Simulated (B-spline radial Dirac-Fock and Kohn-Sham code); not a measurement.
**Atomic darmstadtium: differential elastic cross section for positrons at 1.5 keV**

Model: relativistic (Dirac) partial waves in the static field of the Dirac-Fock atom, without polarisation or absorption potentials. Program: a radial B-spline solver.

Input file task.json (cfg lists n, l and occupation; rrms is the nuclear radius in fm):

```json
{"items": [{
  "Z": 110,
  "q": 0,
  "cfg": [[1, 0, 2], [2, 0, 2], [2, 1, 6], [3, 0, 2], [3, 1, 6], [3, 2, 10], [4, 0, 2], [4, 1, 6], [4, 2, 10], [4, 3, 14], [5, 0, 2], [5, 1, 6], [5, 2, 10], [5, 3, 14], [6, 0, 2], [6, 1, 6], [6, 2, 9], [7, 0, 1]],
  "A": 282,
  "rrms": 6.0522,
  "do": "elastic",
  "energies": [[1500.0, 1]],
  "theta": [5, 10, 15, 20, 25, 30, 35, 40, 45, 50, 55, 60, 65, 70, 75, 80, 85, 90, 95, 100, 105, 110, 115, 120, 125, 130, 135, 140, 145, 150, 155, 160, 165, 170, 175]
}]}
```

Command: `python xray2_run.py task.json out`

```tsv
θ (°)	dσ/dΩ (a₀²/sr)
5	73.8
10	16.7
15	5.13
20	2.38
25	1.34
30	0.832
35	0.554
40	0.390
45	0.287
50	0.218
55	0.170
60	0.136
65	0.111
70	0.0927
75	0.0783
80	0.0671
85	0.0582
90	0.0510
95	0.0452
100	0.0404
105	0.0365
110	0.0332
115	0.0305
120	0.0281
125	0.0262
130	0.0246
135	0.0232
140	0.0220
145	0.0211
150	0.0203
155	0.0196
160	0.0191
165	0.0187
170	0.0184
175	0.0183
```

The total elastic cross section is 8.63 a₀², the first transport cross section 0.778 a₀² and the second, weighted with (3/2) sin²θ, 1.44 a₀². The mean deflection is ⟨1 − cos θ⟩ = 0.0902, and 2.2 % of the collisions scatter beyond 90°.

Phase shifts modulo π (rad) for κ = −1 to −5: 1.084, -0.829, 0.103, 0.801, 1.323.

Values without a named source are computed, but for edge energies of neutral atoms, which are taken from tables.
